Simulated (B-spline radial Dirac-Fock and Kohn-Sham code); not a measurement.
# Fl 7p3/2: cross section and angular parameters

System: the Fl atom in the configuration [Rn] 5f14 6d10 7s2 7p2 (predicted ground configuration); threshold 4.32 eV (orbital energy of the model). The computed values come from a radial finite-basis atomic code: Dirac-Hartree-Slater photoionisation with a Latter tail; cross sections with all multipoles, angular parameters from the dipole term and its interference with E2.

For linearly polarised light dσ/dΩ = σ/(4π) [1 + β P₂(cos θ) + (δ + γ cos²θ) sin θ cos φ], with θ from the polarisation vector and φ the angle between the beam and the projection of the electron momentum on the plane normal to the polarisation.

| hν (eV) | σ (kb) | β | γ | δ |
| --- | --- | --- | --- | --- |
| 57.1 | 49.6 | 1.715 | 0.229 | -0.010 |
| 60 | 43.4 | 1.657 | 0.248 | -0.012 |
| 77.9 | 22.0 | 1.231 | 0.312 | -0.021 |
| 86.1 | 17.2 | 1.025 | 0.318 | -0.023 |
| 108 | 10.3 | 0.527 | 0.284 | -0.023 |
| 117 | 8.72 | 0.357 | 0.257 | -0.020 |
| 188 | 3.84 | -0.368 | 0.044 | 0.011 |
| 207 | 3.34 | -0.437 | 0.005 | 0.019 |
| 285 | 2.16 | -0.484 | -0.074 | 0.044 |
| 347 | 1.68 | -0.405 | -0.076 | 0.055 |
| 400 | 1.40 | -0.315 | -0.055 | 0.060 |
| 460 | 1.18 | -0.209 | -0.020 | 0.062 |
| 471 | 1.14 | -0.190 | -0.012 | 0.063 |
| 567 | 0.901 | -0.034 | 0.055 | 0.062 |
| 600 | 0.837 | 0.015 | 0.077 | 0.061 |
| 687 | 0.700 | 0.130 | 0.134 | 0.057 |
| 773 | 0.597 | 0.230 | 0.184 | 0.052 |
| 1000 | 0.419 | 0.440 | 0.284 | 0.039 |
| 1253.6 | 0.304 | 0.613 | 0.352 | 0.026 |
| 1260 | 0.302 | 0.616 | 0.353 | 0.025 |
| 2240 | 0.125 | 0.995 | 0.379 | -0.007 |
| 2620 | 0.0972 | 1.083 | 0.344 | -0.013 |
| 2984.4 | 0.0783 | 1.151 | 0.304 | -0.016 |
| 3610 | 0.0566 | 1.244 | 0.233 | -0.019 |
| 4040 | 0.0465 | 1.295 | 0.186 | -0.019 |
| 4680 | 0.0356 | 1.357 | 0.123 | -0.017 |
| 6000 | 0.0224 | 1.453 | 0.030 | -0.009 |
| 7000 | ? | ? | ? | ? |
| 9251.7 | 0.00958 | 1.591 | -0.020 | 0.016 |
| 12100 | 0.00549 | 1.660 | 0.075 | 0.034 |

Question: Give the values at 7000 eV.

Answer: σ = 0.0166 kb, β = 1.506, γ = -0.010, δ = -0.001.
